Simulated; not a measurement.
`N#CB(N)O` + `CCCCCCC` → `CCCCCCCC#N` + `NBO`  (formal exchange of groups at a C–B bond)

Isolated molecules relaxed with PBE0-D4/def2-TZVP; ΔE leaves out vibrations. CBS: MP2 limit from def2 TZ/QZ plus the TZ coupled-cluster correction, frozen cores. This one scheme is used for every species. Functionals use def2-TZVPP. One conformer a species, not always the lowest.

Task: Is it downhill or uphill in electronic energy at CCSD(T)/CBS, and by how much? (An estimate is asked.)

Result: The calculation gave: Uphill: ΔE = +0.59 eV.

Task: What do these levels give: r2SCANh, LC-ωPBE, CCSD/def2-TZVPP, MP2/def2-QZVPP, SCS-MP2/def2-QZVPP, HF/CBS(def2)? (Best estimate.)

Result: the program gave: r2SCANh 0.60, LC-ωPBE 0.56, CCSD/def2-TZVPP 0.60, MP2/def2-QZVPP 0.59, SCS-MP2/def2-QZVPP 0.59, HF/CBS(def2) 0.57 eV.

Largest T1 diagnostic among the species: 0.013.

Leaving LDA and LC-ωPBE aside and taking each functional with its dispersion term where it has one, the values, not all of them listed here, spread over 0.08 eV, from ωB97X-V to B97M-V. LDA lies −0.04 eV from PBE without D4. At CCSD(T), def2-SVP lies +0.05 eV from the extrapolated value and def2-TZVPP +0.01 eV.

Wall times of runs on species here: PBE0-D4/def2-TZVP vibrational analysis (2 runs), 62 s to 1.7 min each. They ran on 2 threads of Arm Neoverse V1 (where recorded). Some shared hosts; development build.
